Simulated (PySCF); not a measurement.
## Multinuclear NMR of C₄H₁₁NOSi

Atoms are numbered as in `[CH3:1][O:2][Si:3]1([NH2:4])[CH2:5][CH2:6][CH2:7]1`. Each H is labelled by its parent atom.

PySCF 2.14.0 with density-fitted response routines calculation with shielding tensors at PBE0/pcSseg-1 (GIAO) and geometry from GFN2-xTB; isolated molecule, fast rotation and ring inversion assumed for equivalent nuclei, one computed conformer, non-relativistic Hamiltonian.

Q: Predict the 29Si NMR data.

A: 
```
atoms                                        environment  σ (ppm)  δ (ppm)
  Si3  silicon bonded to 2 C, N, O, in a 4-membered ring    356.0    -12.6
```

Shieldings were converted by a linear fit to measured shifts: 29Si: δ = 279.94 − 0.822σ (rms 8.9 ppm, 72 shifts, 25.8 ppm with the 6 outliers that the fit left out vs TMS, solution or neat liquid). Occasional misses reach two or three times the rms, and more in compound classes unlike the fitted ones.

On a 600 MHz spectrometer 29Si resonates near 119.2 MHz, so 1 ppm is 119.2 Hz.

Q: Where does 15N resonate?

A: 
```json
{"atoms": "N4", "environment": "nitrogen bonded to Si, 2 H", "σ (ppm)": "242.9", "δ (ppm)": "-371.8"}
```

Shieldings were converted by a linear fit to measured shifts: 15N: δ = -148.07 − 0.921σ (rms 6.3 ppm, 71 shifts vs CH3NO2, solution or neat liquid). A few per cent of atoms miss by over 2 rms, more outside the fitted compound classes.

On a 400 MHz spectrometer 15N resonates near 40.5 MHz, so 1 ppm is 40.5 Hz.

Q: Where does 17O resonate?

A: 
```csv
atoms,environment,σ (ppm),δ (ppm)
O2,"oxygen bonded to C, Si",307.7,-13.6
```

Shieldings were converted by a linear fit to measured shifts: 17O (scatter 10.7 ppm rms, 12.2 ppm with the 3 outliers that the fit left out vs liquid water, solution or neat liquid). Occasional misses reach two or three times the rms, and more in compound classes unlike the fitted ones.

On a 400 MHz spectrometer 17O resonates near 54.2 MHz, so 1 ppm is 54.2 Hz.

The PBE0/pcSseg-1 NMR shielding run behind this (18 atoms in its input) needed 51 s on one thread of Arm Neoverse N1, with a peak memory of 0.82 GiB. The host was shared with other jobs, which can slow a run.
